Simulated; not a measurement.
C$_{2}$H$_{8}$BNS (`CBSCN`), relaxed with RKS PBE-D4/def2-SVP from a rough embedded geometry. The force threshold is 0.03 eV/Å; the program also tests the step.

Total charge 0; spin multiplicity 1.

Start:

```xyz
13

C     1.395    0.021   -1.761
B     1.304    0.622   -0.362
S    -0.331    1.226    0.294
C    -0.860   -0.367    1.061
N    -2.106   -0.312    1.666
H     0.384    0.047   -2.321
H     1.739   -1.014   -1.755
H     2.072    0.657   -2.411
H     2.235    0.651    0.311
H    -0.068   -0.743    1.761
H    -0.863   -1.180    0.193
H    -2.843   -0.010    0.969
H    -2.057    0.403    2.356
```

| step | energy (eV) | largest force (eV/Å) | largest move (Å) |
| --- | --- | --- | --- |
| 1 | -15188.4286 | 3.463 | 0.000 |
| 2 | -15188.7873 | 1.083 | 0.149 |
| 3 | -15188.8443 | 0.507 | 0.094 |
| 4 | -15188.8904 | 0.791 | 0.122 |
| 5 | -15189.0056 | 0.669 | 0.195 |
| 6 | -15189.1723 | 0.608 | 0.195 |
| 7 | -15189.3724 | 0.436 | 0.195 |
| 8 | -15189.5075 | 0.370 | 0.199 |
| 9 | -15189.6233 | 0.258 | 0.200 |
| 10 | -15189.6883 | 0.332 | 0.200 |
| 11 | -15189.7062 | 0.223 | 0.200 |
| 13 | -15189.7176 | 0.124 | 0.085 |
| 15 (rejected) | -15189.7112 | 0.473 | 0.196 |
| 17 | -15189.7302 | 0.103 | 0.098 |
| 19 | -15189.7307 | 0.319 | 0.108 |
| 21 | -15189.7481 | 0.054 | 0.068 |
| 23 (rejected) | -15189.7426 | 0.263 | 0.098 |
| 25 | -15189.7534 | 0.068 | 0.098 |
| 27 | -15189.7555 | 0.066 | 0.062 |
| 29 | -15189.7578 | 0.177 | 0.110 |
| 31 | -15189.7634 | 0.061 | 0.049 |
| 33 | -15189.7713 | 0.117 | 0.024 |
| 35 | -15189.7791 | 0.066 | 0.078 |
| 37 | -15189.7818 | 0.097 | 0.053 |
| 39 | -15189.7831 | 0.046 | 0.033 |
| 40 | -15189.7832 | 0.022 | 0.026 |

End:

```xyz
13

C     1.509    0.481   -1.932
B     0.729    0.166   -0.605
S    -0.615   -1.000   -0.574
C    -1.156   -0.971    1.266
N    -1.475    0.282    1.853
H     1.151   -0.056   -2.831
H     2.587    0.241   -1.786
H     1.482    1.575   -2.138
H     1.039    0.722    0.441
H    -0.331   -1.462    1.817
H    -2.033   -1.648    1.274
H    -2.228    0.764    1.347
H    -0.659    0.906    1.868
```

Hardware: 4 threads of an Arm Neoverse V2 on a shared host. Wall time 42 s, peak host memory 0.15 GiB.
